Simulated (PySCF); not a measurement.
# Radial density of Po⁻ (polonium, charge -1)

UHF, [Xe] 4f14 5d10 6s2 6p5, 2P determinant. All numbers are calculated (PySCF 2.14, a scalar-relativistic core potential, in def2-TZVPPD with the def2 core potential (60 electrons) (7s6p4d2f, 59 functions)). This is the valence pseudo-density: the core potential removes the inner electrons and smooths the orbitals near the nucleus.

| r (bohr) | 4πr²ρ (e/bohr) | 4πr²(ρα − ρβ) |
| --- | --- | --- |
| 0.00328 | 1.002e-05 | 0.0000 |
| 0.00551 | 2.653e-05 | 0.0000 |
| 0.00928 | 6.379e-05 | 0.0000 |
| 0.0156 | 0.0001318 | 0.0000 |
| 0.0262 | 0.0002407 | 0.0000 |
| 0.0441 | 0.0003415 | 0.0000 |
| 0.0743 | 0.0004774 | 0.0000 |
| 0.125 | 0.001766 | 0.0000 |
| 0.210 | 0.02082 | 0.0001 |
| 0.353 | 0.5832 | 0.0028 |
| 0.594 | 11.54 | 0.0516 |
| 1.000 | 20.98 | -0.0218 |
| 1.68 | 6.292 | 0.2700 |
| 2.83 | 2.427 | 0.4064 |
| 4.76 | 0.4803 | 0.0671 |
| 8.00 | 0.02867 | -0.0014 |
| 13.5 | 0.0005511 | -0.0001 |

Energies and moments cover only the electrons outside the core potential. Spin-orbit coupling, absent here, splits the open shell strongly.

**Question.** Where is the radial spin density 4πr²(ρα − ρβ) most negative, and why is it negative at all?

**Answer.** Around r = 1.000 bohr, down to -0.0218 e/bohr: exchange with the open shell polarises the paired shells in an unrestricted calculation.
